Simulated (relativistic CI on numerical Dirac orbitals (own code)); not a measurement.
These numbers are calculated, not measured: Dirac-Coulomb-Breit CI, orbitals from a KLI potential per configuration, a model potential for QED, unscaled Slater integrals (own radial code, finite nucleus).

The strongest absorption lines from the ground level of an ion, among the configurations computed and to levels below about 3350 eV (vacuum wavelength in Å, gf): 3.9145 (0.2), 3.9208 (0.2), 10.707 (0.96), 11.147 (0.95), 22.227 (0.52), 22.277 (0.83), 22.400 (0.83), 22.413 (0.46).

**Question.** Which ion is it?
A. Fr65+
B. Fr67+
C. Fr69+
D. Es79+

**Answer.** B. Fr67+ has 20 electrons and the ground level 3s²3p⁶3d² ³F2; the strongest line goes to 3s²3p⁵3d³ ³D°1. The pattern of lines fixes the number of electrons, and along that sequence the line energies rise steadily with the charge (about as its square where n changes within one kind of shell, about linearly where n is kept but much faster in heavy ions where fine structure, which grows about as Z⁴, sets the gap, and irregularly where shells cross), which fixes Z. Configurations outside the model, such as inner-shell arrays, can give stronger lines. At this charge energies of transitions that change n are usually good to better than 1 %, and those within a shell (Δn = 0) to a few per cent.

LS names give the leading component of a level, which can be under half, so a name can repeat, a term be missing and a line seem to break the LS rules.

Timing: the calculation behind this took 1.1 s of wall time on one thread of Intel Xeon Platinum 8488C (Sapphire Rapids). The host was shared, so the time is rough.
